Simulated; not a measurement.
Results of a calculation; reference values are marked as such.
The seaborgium ion Sg0.5+, configuration [Rn] 5f14 6d4.5 7s1 (fractional occupations, a model configuration). Level of theory: scalar-relativistic Kohn-Sham, PBE, spin-unpolarised, spherical densities, finite nucleus; Fermi nuclear charge, rms radius 5.97 fm (estimated from 0.836 A^(1/3) + 0.57 fm) (a radial shooting solver on a logarithmic mesh with Libxc functionals).

Radial electron density D(r) = 4 pi r^2 rho(r):

```
   r/bohr * D(r) (the largest magnitude, 218, reaches the edge; | marks zero)
 0.002288 |                          *
 0.002663 |                             *
 0.003125 |                                *
 0.003638 |                                   *
  0.00427 |                                     *
 0.005011 |                                       *
 0.005833 |                                        *
 0.006845 |                                        *
 0.008033 |                                       *
 0.009352 |                                     *
  0.01097 |                                   *
  0.01288 |                                  *
  0.01499 |                                  *
  0.01759 |                                     *
  0.02065 |                                         *
  0.02404 |                                              *
  0.02821 |                                                   *
   0.0331 |                                                      *
  0.03853 |                                                     *
  0.04522 |                                                 *
  0.05307 |                                            *
  0.06178 |                                           *
   0.0725 |                                              *
   0.0844 |                                                   *
  0.09904 |                                                     *
   0.1162 |                                                 *
   0.1353 |                                         *
   0.1588 |                                    *
   0.1863 |                                    *
   0.2169 |                                        *
   0.2546 |                                       *
   0.2987 |                               *
   0.3478 |                      *
   0.4081 |                *
   0.4789 |               *
   0.5575 |               *
   0.6543 |             *
   0.7678 |          *
   0.8939 |       *
    1.049 |     *
    1.231 |   *
    1.433 |  *
    1.682 | *
    1.958 |*
    2.297 |*
    2.696 |*
    3.139 *
    3.683 *
    4.322 *
    5.032 *
    5.905 *
    6.929 *
    8.067 *
    9.467 *
```

D(r) has 5 maxima, at r = 0.00617, 0.0342, 0.0983, 0.233, 0.536 bohr, and minima at 0.0136, 0.0603, 0.168, 0.456 bohr, inside which lie 1.80, 10.60, 30.23, 63.06 electrons.

Run time: the run behind this took 0.26 s (wall time) on one thread (processor not recorded).
